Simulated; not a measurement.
A CCSD(T) single point on `C[BH][SnH2][Cl]`.

```yaml
crystal:
  periodic: [false, false, false]
  atoms:
    - {symbol: C, position_ang: [-1.466286, 0.900811, -0.145386]}
    - {symbol: B, position_ang: [-0.612913, -0.376520, -0.313671]}
    - {symbol: Sn, position_ang: [1.515670, -0.524021, 0.414586]}
    - {symbol: Cl, position_ang: [2.480712, -2.454275, -0.519195]}
    - {symbol: H, position_ang: [-1.147296, 1.620047, 0.610110]}
    - {symbol: H, position_ang: [-1.354180, 1.404093, -1.123446]}
    - {symbol: H, position_ang: [-2.537240, 0.703116, -0.048972]}
    - {symbol: H, position_ang: [-1.045933, -1.322404, -0.903311]}
    - {symbol: H, position_ang: [1.689384, -0.741825, 2.102293]}
    - {symbol: H, position_ang: [2.561282, 0.739878, -0.070210]}
basis:
  gaussian: {orbitals: def2-SVP}
correlation: {method: ccsd_t}
```

```sh
$ dft run in.yaml --threads 4 --pin off --events-out ev --progress --plain --max-ram 10444MiB
```

Output of the program, abridged:

```
Functional definition: HF
1102 factors; integrals over basis functions are off by at most 1.1e-3 eV
mean field evaluation 1: about -20099.1911 eV, gradient 2.5e1 eV
mean field evaluation 2: about -20099.2759 eV, gradient 2.5e1 eV
mean field evaluation 4: about -20101.3737 eV, gradient 2.4e0 eV
mean field evaluation 8: about -20101.4014 eV, gradient 9.2e-2 eV
mean field -20101.40146448 eV, -738.7128786002 hartree, gradient 1.3e-6 eV, S^2 0.000000; 0 other end points of the search recorded, 0 dependent functions left out
11 core orbitals not correlated: weight in the atoms' cores, before any rotation towards them, 1.000 or more for the frozen orbitals, at most 0.000 for the correlated occupied ones
reference -20101.40146448 eV, -738.7128786002 hartree; 17, 17 occupied and 74, 74 virtual orbitals, 1102 factors
second order -12.73764770 eV of doubles, -0.00000000 eV of singles
cycle   1  -13.89379738 eV  change    -1.2e0 eV  update   8.4e-2
cycle   2  -14.31417867 eV  change   -4.2e-1 eV  update   2.7e-2
cycle   3  -14.36225662 eV  change   -4.8e-2 eV  update   9.8e-3
cycle   4  -14.35934408 eV  change    2.9e-3 eV  update   3.1e-3
cycle   5  -14.35819854 eV  change    1.1e-3 eV  update   1.2e-3
cycle   6  -14.35807548 eV  change    1.2e-4 eV  update   4.6e-4
cycle   7  -14.35808182 eV  change   -6.3e-6 eV  update   1.7e-4
cycle   8  -14.35811975 eV  change   -3.8e-5 eV  update   6.9e-5
cycle   9  -14.35812935 eV  change   -9.6e-6 eV  update   2.5e-5
perturbative correction -0.36940145 eV, -0.0135752529 hartree
Total energy: -20116.12899528 eV, -739.2541053746 hartree
```

Hardware: 4 threads of an Intel Xeon 6975P-C on a shared host. Wall time 2.8 s, peak host memory 0.49 GiB.

Correlation energy per correlated electron: -0.433 eV. T1 diagnostic: 0.0093.
